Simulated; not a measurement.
Reactions of CH5FOSSi, SMILES `OC[SiH](F)S`.

Computed with an electronic-structure code on PBE0-D4/def2-TZVP structures; ΔE is electronic, products minus reactants. CCSD(T)/CBS adds triple-zeta CCSD(T) − MP2 to the extrapolated MP2 energy (def2 sets, frozen cores). This one scheme is used for every species. DFT in def2-TZVPP. B3LYP here is the variant with VWN-RPA as its local correlation; programs differ in this. Elements past krypton have def2 core potentials. For I, Se outer-core shells are correlated without core-valence functions, which leaves a few kJ/mol of doubt a bond. Scalar relativity is left out up to krypton. Each species was taken in one conformer, which may not be the lowest.

| reaction | r2SCAN-D4 (kJ/mol) | B3LYP-D4 (kJ/mol) | CCSD(T)/CBS(def2) (kJ/mol) |
| --- | --- | --- | --- |
| `OC[SiH](F)S` + H₂S → `F[SiH](S)S` + CH₃OH | -69 | -67 | -69 |
| `OC[SiH](F)S` + `ClB(Cl)[SeH]` → `OC[SiH](S)Cl` + `FB(Cl)[SeH]` | -11 | -12 | -9 |
| `OC[SiH](F)S` → `OC(F)[SiH2]S` | 186 | 186 | 195 |
| `OC[SiH](F)S` + `N[SiH](N)N` → `N[SiH](F)CO` + `N[SiH](N)S` | -5 | -8 | -8 |
| `OC[SiH](F)S` → CH₃OH + `F[Si]S` | 152 | 128 | 140 |
| `OC[SiH](F)S` + HI → `F[SiH](S)I` + CH₃OH | -89 | -88 | -94 |
| `OC[SiH](F)S` → `OCF` + `[SiH]S` | 342 | 322 | 338 |
| `OC[SiH](F)S` + CH₃SH → `CS[SiH](F)S` + CH₃OH | -73 | -73 | -74 |
| `OC[SiH](F)S` + H₂ → `C[SiH](F)S` + H₂O | -131 | -129 | -140 |
| `OC[SiH](F)S` → `CO[SiH](F)S` | -116 | -119 | -119 |

Largest T1 diagnostic: 0.016, for `[SiH]S`.

Wall-clock times of runs on species here (2 to 11 atoms): PBE0-D4/def2-TZVPP single point (22 runs), 0.05 to 5.5 s each; r2SCAN-D4/def2-TZVPP single point (22 runs), 0.2 to 8 s each; PBE0-D4/def2-TZVP relaxation (22 runs), 0.15 to 60 s each; PBE0-D4/def2-TZVP vibrational analysis (19 runs), 0.15 s to 3.1 min each. They ran on 2 to 4 threads of various AMD EPYC, Arm Neoverse and Intel Xeon processors (where recorded). Some hosts were shared with other jobs. The program was a development build.
